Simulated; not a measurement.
Neutral copernicium, configuration [Rn] 5f14 6d10 7s2 (a chosen configuration; the ground configuration is not known). Method: scalar-relativistic Kohn-Sham, r2SCAN, spin-polarised, spherical densities, finite nucleus; meta-GGA in the generalised Kohn-Sham scheme; Fermi nuclear charge, rms radius 6.07 fm (estimated from 0.836 A^(1/3) + 0.57 fm); hard spherical wall at 2.5 bohr; computed with a radial shooting solver on a logarithmic mesh with Libxc functionals.

Radial electron density D(r) = 4 pi r^2 rho(r):

r (bohr)   D(r) (e/bohr)
0.0006757          46.07
0.0007742          53.01
0.0008941          61.21
0.001024           69.80
0.001174           79.17
0.001345           89.30
0.00154            100.1
0.001765           111.4
0.002022           123.0
0.002316           134.5
0.002654           145.6
0.003065           156.5
0.003512           165.2
0.004023           171.9
0.004609           176.1
0.005281           177.4
0.00605            175.7
0.006931           171.2
0.007941           164.6
0.009098           157.2
0.01051            150.5
0.01204            147.6
0.01379            150.1
0.0158             159.1
0.0181             174.5
0.02074            194.4
0.02376            214.6
0.02722            229.8
0.03119            235.2
0.03602            228.0
0.04127            211.9
0.04728            194.6
0.05417            185.6
0.06206            191.2
0.0711             209.2
0.08145            228.4
0.09332            233.8
0.1069             218.1
0.1235             186.9
0.1415             163.2
0.1621             160.0
0.1857             173.4
0.2127             182.8
0.2437             170.0
0.2792             135.6
0.3199             98.41
0.3665             76.98
0.4233             73.88
0.4849             76.59
0.5556             72.83
0.6365             61.19
0.7293             47.32
0.8355             36.24
0.9572             29.12
1.097              24.71
1.256              21.45
1.451              17.98
1.662              13.78
1.905              8.328
2.182              2.707

D(r) has 5 maxima, at r = 0.00524, 0.0309, 0.0904, 0.213, 0.489 bohr, and minima at 0.0122, 0.0550, 0.154, 0.403 bohr, inside which lie 1.78, 10.47, 30.28, 62.71 electrons.

Timing: the run behind this took 0.34 s (wall time) on one thread (processor not recorded).
